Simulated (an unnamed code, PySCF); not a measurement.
This PySCF input computes a SVWN5/def2-TZVPD energy:

```python
from pyscf import gto, scf, dft

mol = gto.M(
    atom='''
    F     0.66129131    0.55969475   -0.91586189
    H     0.63578828    0.50609220   -1.85111092
    O    -0.64788078   -0.54862392    0.88881943
    H    -0.09629522   -1.12242228    1.45431959
    H    -0.13496538   -0.11661944    0.11449407
    H    -1.17310316    0.08468821    1.41449881
    ''',
    basis='def2-tzvpd',
    charge=1,
    spin=0,
    verbose=4,
)

mf = dft.RKS(mol, xc='svwn').density_fit(auxbasis='def2-universal-jkfit')
mf.grids.level = 3
mf.conv_tol = 1e-9
mf.max_cycle = 100
mf.max_memory = 1500
mf.kernel()
if not mf.converged:
    mf = mf.newton()
    mf.kernel(mf.make_rdm1())
mf.analyze()
```

Q: Write an input for the same energy in the unnamed code and say what it gives.

A: 
Unnamed-code input:
```yaml
crystal:
  periodic: [false, false, false]
  atoms:
    - {symbol: F, position_ang: [0.66129131, 0.55969475, -0.91586189]}
    - {symbol: H, position_ang: [0.63578828, 0.50609220, -1.85111092]}
    - {symbol: O, position_ang: [-0.64788078, -0.54862392, 0.88881943]}
    - {symbol: H, position_ang: [-0.09629522, -1.12242228, 1.45431959]}
    - {symbol: H, position_ang: [-0.13496538, -0.11661944, 0.11449407]}
    - {symbol: H, position_ang: [-1.17310316, 0.08468821, 1.41449881]}
basis:
  gaussian:
    orbitals: def2-TZVPD
hamiltonian:
  xc: {name: SVWN5}
total_charge: 1
output: {forces: true}
```
It gives -176.05538 Eh, and PySCF -176.05544 Eh, a difference of 0.06 mEh, from the treatment of integrals and grids.

It need not be the lowest isomer of its formula.
